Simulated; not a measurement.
The numbers below are computed, except where a source is named.
Isoelectronic series with 3 electrons, each ion in its NIST ground configuration. Code: a radial shooting solver on a logarithmic mesh with Libxc functionals. Model: scalar-relativistic Kohn-Sham, PBE, spin-polarised, spherical densities, finite nucleus; open shells are filled with parallel spins first (spin-orbit coupling, left out, can overturn this in heavy ions); Fermi nuclear charge, rms radius of each element as measured or else 0.836 A^(1/3) + 0.57 fm. Total energies (hartree) and orbital eigenvalues (hartree):

Li: configuration [He] 2s1; E (hartree) -7.46301; 2s up -0.11863; 1s down -1.89315; 1s up -1.90146
O5+: configuration [He] 2s1; E (hartree) -64.21627; 2s up -4.71579; 1s down -24.03733; 1s up -24.09950
Al10+: configuration [He] 2s1; E (hartree) -177.52016; 2s up -15.60835; 1s down -71.31540; 1s up -71.43269
Ar15+: configuration [He] 2s1; E (hartree) -347.84451; 2s up -32.84202; 1s down -143.9056; 1s up -144.0788
V20+: configuration [He] 2s1; E (hartree) -575.91303; 2s up -56.50799; 1s down -242.1103; 1s up -242.3404
Ni25+: configuration [He] 2s1; E (hartree) -862.71188; 2s up -86.73340; 1s down -366.3453; 1s up -366.6337
As30+: configuration [He] 2s1; E (hartree) -1209.50977; 2s up -123.6837; 1s down -517.1480; 1s up -517.4963
Sr35+: configuration [He] 2s1; E (hartree) -1617.88973; 2s up -167.5667; 1s down -695.1903; 1s up -695.6006
Tc40+: configuration [He] 2s1; E (hartree) -2089.78004; 2s up -218.6374; 1s down -901.2919; 1s up -901.7666
Cd45+: configuration [He] 2s1; E (hartree) -2627.50612; 2s up -277.2046; 1s down -1136.442; 1s up -1136.984
I50+: configuration [He] 2s1; E (hartree) -3233.85415; 2s up -343.6401; 1s down -1401.825; 1s up -1402.438
Ce55+: configuration [He] 2s1; E (hartree) -3912.1424; 2s up -418.3891; 1s down -1698.853; 1s up -1699.541
Eu60+: configuration [He] 2s1; E (hartree) -4666.2972; 2s up -501.9828; 1s down -2029.195; 1s up -2029.963
Er65+: configuration [He] 2s1; E (hartree) -5501.0650; 2s up -595.0628; 1s down -2394.867; 1s up -2395.721
Ta70+: configuration [He] 2s1; E (hartree) -6422.0988; 2s up -698.3998; 1s down -2798.269; 1s up -2799.217
Pt75+: configuration [He] 2s1; E (hartree) -7436.2123; 2s up -812.9291; 1s down -3242.289; 1s up -3243.339
Bi80+: configuration [He] 2s1; E (hartree) -8551.6217; 2s up -939.7894; 1s down -3730.405; 1s up -3731.566
Ra85+: configuration [He] 2s1; E (hartree) -9778.1326; 2s up -1080.366; 1s down -4266.749; 1s up -4268.035

Time and hardware: 18 timed runs behind this took 0.09 to 0.11 s of wall time each (median 0.09 s), on one thread (processor not recorded).
